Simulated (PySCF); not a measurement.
# Structure elucidation problem

Molecular formula: C₇H₁₀O₂Si. Simulated spectra:

1H NMR (400 MHz, computed): δ 10.10 (s, 1H), 7.28 (t, 1H), 7.11 (s, 1H), 5.04 (s, 3H), 4.84 (s, 2H), 3.43 (m, 2H).

13C{1H} NMR (computed): δ 188.3 (CH), 157.6 (C), 154.0 (C), 152.0 (CH), 146.8 (CH), 67.4 (CH2), 42.3 (CH2).

All values are calculated (PySCF): structure optimised with GFN2-xTB, PBE0/pcSseg-1 with gauge-including orbitals. One computed conformer, averaged over atoms made equivalent by symmetry, fast rotation or ring inversion, no solvent model, non-relativistic.

References, each an isolated molecule treated in the same way: TMS for 1H (31.72 ppm) and 13C (186.93 ppm).

Which candidate is it?
A. C=CCC1=COC(=O)[SiH2]C1
B. OCc1ccc([SiH2]O)cc1
C. O=C1CC=C[Si@]12CCOC2
D. Cc1cc(O)cc(O[SiH3])c1
E. O=CC1=CC(CO[SiH3])=CC1
F. CC#C[Si@@]1(C)C[C@H]1C(=O)O

## Answers

E. 

- The formula gives 4 degrees of unsaturation (1 ring in the answer).
- 7 carbon signals for 7 carbons: no two carbons are equivalent.
- Carbon types of the structure: 2 × C, 3 × CH, 2 × CH2, leaving 3 H on heteroatoms.
- δC 188.3: aldehyde carbonyl carbon; low-lying n→π* states of the double bond to the heteroatom give a large paramagnetic term (-241 ppm).
- δC 157.6: α carbon of a C=C–C=O unit; as expected for a trigonal carbon in a double bond.
- δC 152.0: β carbon of a C=C–C=O unit; conjugation with the carbonyl draws π density from the β position.
- δC 67.4: allylic sp3 CH2 bonded to O; pulled downfield by the heteroatom.
- δH 10.10: hydrogen on an aldehyde carbonyl carbon; the formyl region, downfield of aromatic protons.

The others: C=CCC1=COC(=O)[SiH2]C1 would give 7 signals for carbon-bound and other non-exchanging H, not 6; CC#C[Si@@]1(C)C[C@H]1C(=O)O would give 5 signals for carbon-bound and other non-exchanging H, not 6; Cc1cc(O)cc(O[SiH3])c1 would give 5 signals for carbon-bound and other non-exchanging H, not 6; OCc1ccc([SiH2]O)cc1 would give 5 carbon signals, not 7; O=C1CC=C[Si@]12CCOC2 would give 10 signals for carbon-bound and other non-exchanging H, not 6.

Shifts are as computed. Against solution values, carbons near 30 ppm lie about +3 ppm off and those near 130 ppm about +5 ppm. Of 1309 compounds with measured shifts, 239 miss one by over three times the rms of a fit or turn the order of signals round; such compounds aren't used in these exercises. No couplings were computed; multiplicities are counted from neighbouring protons, with m where these are inequivalent, close in shift, in a saturated or five-membered ring or joined by F or P, and br s for small geminal =CH2 splittings.

Time and hardware: 6 timed runs behind this (PBE0/pcSseg-1 NMR shielding; inputs of 20 atoms) needed 48 s to 2.1 min of wall time each (median 86 s), on one thread of various Arm Neoverse and Intel Xeon processors. The hosts were shared with other jobs, which can slow a run.
